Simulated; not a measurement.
The aim was a calculation of C4H5O3 (SMILES CC1[CH]OC(=O)O1), doublet, at a GFN2-xTB geometry with PBE/3-21G.

Here is a job for the program.
Input:
```yaml
crystal:
  periodic: [false, false, false]
  atoms:
    - {symbol: C, position_ang: [-2.20125312, -0.34182217, 0.44903497]}
    - {symbol: C, position_ang: [-1.06857821, 0.21742074, -0.42458090]}
    - {symbol: C, position_ang: [-0.30520792, 1.33124028, 0.20245412]}
    - {symbol: O, position_ang: [0.96410582, 0.90982027, 0.42602627]}
    - {symbol: C, position_ang: [1.11240569, -0.33767645, -0.09185692]}
    - {symbol: O, position_ang: [2.12588253, -0.95514285, -0.07252768]}
    - {symbol: O, position_ang: [-0.04709226, -0.75648863, -0.62157818]}
    - {symbol: H, position_ang: [-2.97062313, 0.41463414, 0.56885633]}
    - {symbol: H, position_ang: [-2.62598418, -1.21887660, -0.03035124]}
    - {symbol: H, position_ang: [-1.81747297, -0.62482697, 1.42597802]}
    - {symbol: H, position_ang: [-1.47974797, 0.47869817, -1.41248873]}
    - {symbol: H, position_ang: [-0.67353936, 2.14988633, 0.78233481]}
basis:
  gaussian:
    orbitals: 3-21G.json
hamiltonian:
  xc: pbe
magnetization: {spin_polarized: true, initial_magnetization: 2}
```
The basis file holds 3-21G in the JSON format of the Basis Set Exchange.

What the program printed (banner, timings and long lists left out):

```
Error: a molecule whose nuclei and cores have a total charge of 53 cannot have a net charge of 0 together with 2 unpaired electrons
```

Q: What went wrong, and how is it mended?

A: initial_magnetization was given the multiplicity, not the unpaired electrons. The program stops before any SCF cycle: `Error: a molecule whose nuclei and cores have a total charge of 53 cannot have a net charge of 0 together with 2 unpaired electrons`. Mend: 1.
```diff
   xc: pbe
-magnetization: {spin_polarized: true, initial_magnetization: 2}
+magnetization: {spin_polarized: true, initial_magnetization: 1}
```
The mended run converges to -378.51642 Eh.
